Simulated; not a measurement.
Isolated molecules relaxed with PBE0-D4/def2-TZVP; ΔE leaves out vibrations. CCSD(T)/CBS is the MP2 limit (def2-TZVPP, def2-QZVPP) plus CCSD(T) − MP2 in def2-TZVPP, frozen cores. For Ge outer-core shells are correlated without core-valence functions, which leaves a few kJ/mol of doubt a bond. Scalar relativity is left out up to krypton. One conformer a species, not always the lowest.

Reaction (redistribution): `[Cl][GeH2][NH][SiH](Cl)Cl` + `FC[SiH3]` → `F[CH2][GeH2][Cl]` + `[SiH3]N[SiH](Cl)Cl`

```
                    species  MP2/def2-TZVPP energy (Eh)
`[Cl][GeH2][NH][SiH](Cl)Cl`                 -3801.00739
                 `FC[SiH3]`                  -429.75495
         `F[CH2][GeH2][Cl]`                 -2675.46967
       `[SiH3]N[SiH](Cl)Cl`                 -1555.30186
```

Problem. Work out ΔE.

Solution. ΔE = (-2675.46967) + (-1555.30186) − (-3801.00739) − (-429.75495) = -0.00919 Eh = -24.1 kJ/mol. CCSD(T)/CBS gives -24.5 kJ/mol.

Largest T1 diagnostic among the species: 0.011.

The D4 term adds +4.6 kJ/mol with B3LYP and +2.6 kJ/mol with PBE0; it sums over pairs of atoms, weighted by their polarisabilities, and B3LYP, whose exchange is more repulsive, gets the larger term. In def2-TZVPP, CCSD(T) changes the Hartree–Fock value by +4.5 kJ/mol (the triples alone add +1.3 kJ/mol) and MP2 changes it by +4.1 kJ/mol.

B3LYP here is the variant with VWN-RPA as its local correlation; programs differ in this.

Wall times of runs on species here (8 to 10 atoms): PBE0-D4/def2-TZVPP single point (4 runs), 1.7 to 4.6 s each on 2 to 4 threads, plus one NVIDIA H100 GPU for one of the runs; PBE0-D4/def2-TZVP vibrational analysis (2 runs), 55 s to 2.9 min each on 2 to 4 threads. They ran on various AMD EPYC and Arm Neoverse processors. The hosts and some GPUs were shared, and the program was a development build.
